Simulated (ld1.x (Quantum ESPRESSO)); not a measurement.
## caesium (Cs) PAW: all-electron and pseudo phase curves

- Element: Cs (Z = 55)
- Generator: ld1.x (Quantum ESPRESSO) 7.5
- Type: PAW
- Functional: PBE
- Relativity: scalar-relativistic
- Frozen core: [Kr] 4d10
- Valence charge: 9
- Reference configuration: 5s2 5p6 5d0 6s0 6p0 (charge +1)
- Partial waves: 5s (bound): rcut 2.55, rcutus 3.40 bohr; 6s (bound, empty): rcut 2.55, rcutus 3.40 bohr; 5p (bound): rcut 3.70, rcutus 3.90 bohr; 6p (bound, empty): rcut 3.70, rcutus 3.90 bohr; 5d (bound, empty): rcut 3.80, rcutus 4.25 bohr; 5d channel at 2 Ry: rcut 3.80, rcutus 4.25 bohr
- Local potential: all-electron potential smoothed inside 3.10 bohr (lloc = -2)
- Core correction: Bessel-smoothed model core, default radius (core density twice the valence density)
- Augmentation charge: PSQ, inside the norm-conserving radii

The phase is arctan(r·u′/u) with u = r·R(r), unwrapped; energies in Ry, scanned from -4 to 5 Ry. A pole is an energy at which the radial function vanishes at the test radius. The pseudo phase is shifted by a multiple of π to meet the all-electron one at the reference energy, and phase errors are pseudo minus all-electron; the curves can meet again beyond the range given. Levels narrower than the energy grid can be missing from the lists of poles.

For each channel, where are the poles, and over which energies does the pseudopotential scatter like the atom?

```
channel  radius (bohr)  reference energy (Ry)  poles, all-electron      poles, pseudo  unbroken range about the reference energy with phases within 0.05 rad  phase error 1 Ry above the reference energy (rad)
      s           4.59                  -0.41    -2.35, 0.30, 3.34  -2.35, 0.30, 3.26                                                              below 4.3                                             -0.000
      p           4.59                  -0.25    -1.35, 0.88, 4.08  -1.35, 0.82, 3.51                                                              below 1.3                                             -0.013
      d           4.59                  -0.32          -0.08, 2.01        -0.08, 2.01                                                              below 0.7                                             -0.045
```

Phases in the p channel:

| E (Ry) | all-electron | pseudo |
| --- | --- | --- |
| -4.00 | 1.453 | 1.453 |
| -3.52 | 1.444 | 1.444 |
| -3.04 | 1.432 | 1.432 |
| -2.56 | 1.415 | 1.415 |
| -2.08 | 1.390 | 1.389 |
| -1.60 | 1.327 | 1.326 |
| -1.12 | -1.787 | -1.787 |
| -0.64 | -1.948 | -1.948 |
| -0.16 | -2.890 | -2.891 |
| 0.32 | -4.484 | -4.492 |
| 0.80 | -4.693 | -4.707 |
| 1.28 | -4.795 | -4.836 |
| 1.76 | -4.934 | -5.199 |
| 2.24 | -5.752 | -7.491 |
| 2.72 | -7.566 | -7.749 |
| 3.20 | -7.750 | -7.824 |
| 3.68 | -7.818 | -7.869 |
| 4.16 | -7.861 | -7.909 |
| 4.64 | -7.900 | -7.962 |

The calculation behind this took 5.2 s (wall time) on one thread (processor not recorded).
